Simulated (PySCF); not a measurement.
Highest occupied level (eV) of eight silicon and germanium compounds: PBE beside PBE0, computed with PySCF for isolated molecules in the bases named; differences from unrounded values. The eight are the first of their class met in an unordered collection, after screening for sound electronic states; none was chosen by its value. Each molecule has one DFT geometry for both levels.

| molecule | basis | PBE0 | PBE | difference |
|---|---|---|---|---|
| CH11N3Si2, SMILES C[Si@H](N)[SiH](N)N | def2-TZVP | -6.54 | -5.30 | 1.24 |
| Ge(H)(F)2(vinyl) (C2H4F2Ge), SMILES C=[CH][GeH]([F])[F] | def2-TZVP | -8.74 | -7.58 | 1.16 |
| CH₇FOSi₂, SMILES O[Si@@H](F)C[SiH3] | def2-TZVP | -8.80 | -7.43 | 1.37 |
| CH9NSi4, SMILES [SiH3][SiH2][Si@H]1C=N[SiH2]1 | def2-TZVP | -6.69 | -5.45 | 1.25 |
| CH₈FNSi₂, SMILES C[Si@@H](F)N[SiH3] | def2-TZVP | -7.91 | -6.54 | 1.38 |
| C₂H₁₀Si₂, SMILES C[SiH](C)[SiH3] | def2-TZVP | -7.74 | -6.63 | 1.12 |
| C2H7FSi2, SMILES F[SiH2]/C=C/[SiH3] | def2-TZVP | -8.39 | -7.26 | 1.13 |
| methoxysilylmethanol (C₂H₈O₂Si), SMILES CO[SiH2]CO | def2-TZVP | -7.50 | -6.00 | 1.50 |

PBE lies below PBE0 in 0 and above it in 8 of the eight; the mean signed difference is 1.27 and the largest 1.50 eV.
